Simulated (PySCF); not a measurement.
Compound: C₃H₇GaO.
SMILES with atom numbers: `[CH2:1]=[C:2]([GaH2:3])[O:4][CH3:5]` (hydrogens: H6, H7 on C1; H8, H9 on Ga3; H10, H11, H12 on C5)

Geometry (GFN2-xTB, Å), atoms numbered from 1 in this order:
```
atom  x, y, z in Å
C1     0.3970    1.4997   -0.5514
C2     0.5606    0.2569   -0.1212
Ga3    1.9667   -1.1051    0.2867
O4    -0.4253   -0.6362    0.2443
C5    -1.7786   -0.2350    0.1719
H6     1.2668    2.0847   -0.8027
H7    -0.5615    1.9836   -0.6726
H8     1.4157   -2.4802    0.7895
H9     3.5443   -0.9322    0.1557
H10   -2.3726   -1.0851    0.5024
H11   -1.9629    0.6215    0.8272
H12   -2.0490    0.0267   -0.8557
```

The closed-shell ground state was solved at several levels (PySCF, density fitting, gas phase). The calculation is non-relativistic and has no spin–orbit coupling, an omission that weighs most on gallium.

```csv
level,basis functions,total energy (Eh),HOMO (eV),LUMO (eV),gap (eV),dipole (D)
B3LYP/pcJ-1 (pcSseg-1 on Ga),219,-2118.4057,-6.62,-1.87,4.75,1.87
wB97X-D/def2-SVPD,177,-2118.1535,-8.76,0.05,8.81,1.73
```

Estimate the row for PBE0/pcSseg-1, a basis of 144 functions; the other rows only guide the guess.

Total energy -2117.8294 Eh, HOMO -6.85 eV, LUMO -1.60 eV, gap 5.25 eV, dipole 1.84 D.

Over all these levels, which gives the widest orbital gap and which the narrowest?

wB97X-D/def2-SVPD (range-separated hybrid) has the widest, 8.81 eV, and B3LYP/pcJ-1 (pcSseg-1 on Ga) (global hybrid, 20 % exact exchange) the narrowest, 4.75 eV. Functional and basis both differ between the two, so the spread mixes both effects.

How far do the dipole and the HOMO energy spread over the levels?

The dipole runs from 1.73 to 1.87 D (mean 1.81 D) and the HOMO from -8.76 to -6.62 eV.

One conformer stands for the species.

wB97X-D is run here without its empirical dispersion term; that term would change no orbital, density or response property at a fixed geometry.

Timing: 3 timed runs behind this (inputs of 12 atoms) took 17 to 38 s of wall time each, on one thread of Arm Neoverse V1. Of these: PBE0/pcSseg-1 NMR shielding, 17 s; TDDFT wB97X-D/def2-SVPD, 35 s. This isn't a like-for-like benchmark. The hosts were shared, so the times are rough.
